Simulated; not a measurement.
Results of a calculation; reference values are marked as such.
Excited configurations of the fermium ion Fm3+: one electron is placed in a higher orbital outside [Rn] 5f10. The ground configuration is [Rn] 5f11. Code: a radial shooting solver on a logarithmic mesh with Libxc functionals. Model: Dirac Kohn-Sham, LDA (Slater exchange, Perdew-Wang correlation), spin-unpolarised, spherical densities, point nucleus; open shells fill j = l - 1/2 first. Excitation = E - E(ground); binding = E(ion) - E, where the ion is the core of charge +4; n* = 4/sqrt(2 binding) in atomic units, and the quantum defect is n - n*.

outer orbital,excitation (eV),binding (eV),quantum defect,<r> (bohr)
6d3/2,10.665,31.175,3.357,2.174
6f5/2,27.848,13.992,2.056,4.323
7s1/2,11.150,30.689,4.337,2.827
7p1/2,16.978,24.862,4.041,3.230
7d3/2,26.574,15.266,3.224,4.820
7f5/2,32.696,9.144,2.121,7.600

The Delta-SCF ionisation energy is 41.840 eV (NIST Atomic Spectra Database: 39.3 eV, semi-empirical). Self-interaction in the functional shifts the binding energies and quantum defects, so they are the method's values and not measured ones. Spin polarisation and multiplet splitting are left out, so open shells lie too high by an amount that depends on their filling.

Beside tabulated values, note that spin-unpolarised runs miss the spin-polarisation part of the exchange energy of open shells.

Timing: 8 timed runs behind this took 0.29 to 0.33 s of wall time each (median 0.31 s), on one thread (processor not recorded).
